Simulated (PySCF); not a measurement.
H₄GeSe (SMILES [GeH3][SeH]), singlet, geometry from GFN2-xTB; PySCF with CASSCF(6,5)/6-31G.

Starting point, a job that works:

The PySCF input:
```python
from pyscf import gto, scf, mcscf
import numpy

mol = gto.Mole()
mol.atom = '''
    Ge   -1.06809361    0.37189054    0.10719486
    Se    1.09227655   -0.42050576   -0.12420499
    H    -1.29571974    1.58568278   -0.74626518
    H    -1.99218069   -0.71874003   -0.33211227
    H    -1.36794473    0.72759380    1.53459331
    H     1.69743785    0.80216221    0.33651800
'''
mol.basis = '6-31g'
mol.verbose = 4
mol.build()

mf = scf.RHF(mol)
mf.kernel()
mc = mcscf.CASSCF(mf, 5, 6)
mc.fix_spin_(ss=0.0)
mc.kernel()
occ = numpy.linalg.eigvalsh(mc.fcisolver.make_rdm1(mc.ci, mc.ncas, mc.nelecas))[::-1]
ss = mc.fcisolver.spin_square(mc.ci, mc.ncas, mc.nelecas)[0]
print('natural occupations', occ.round(4), ' <S^2>', round(ss, 4))
```

It converges to -4476.84361 Eh.

Edit:
```diff
 mf.kernel()
-mc = mcscf.CASSCF(mf, 5, 6)
+mc = mcscf.CASSCF(mf, 6, 5)
 mc.fix_spin_(ss=0.0)
```

**Question.** What does the program do after this edit?

**Answer.** The numbers of orbitals and electrons are swapped; PySCF takes orbitals first. The run stops with an error: `AssertionError`.

Edit:
```diff
 mf.kernel()
-mc = mcscf.CASSCF(mf, 5, 6)
+mc = mcscf.CASSCF(mf, 63, 6)
 mc.fix_spin_(ss=0.0)
```

**Question.** What happens when this is run?

**Answer.** The active space reaches past the basis. The run stops with an error: `AssertionError`.
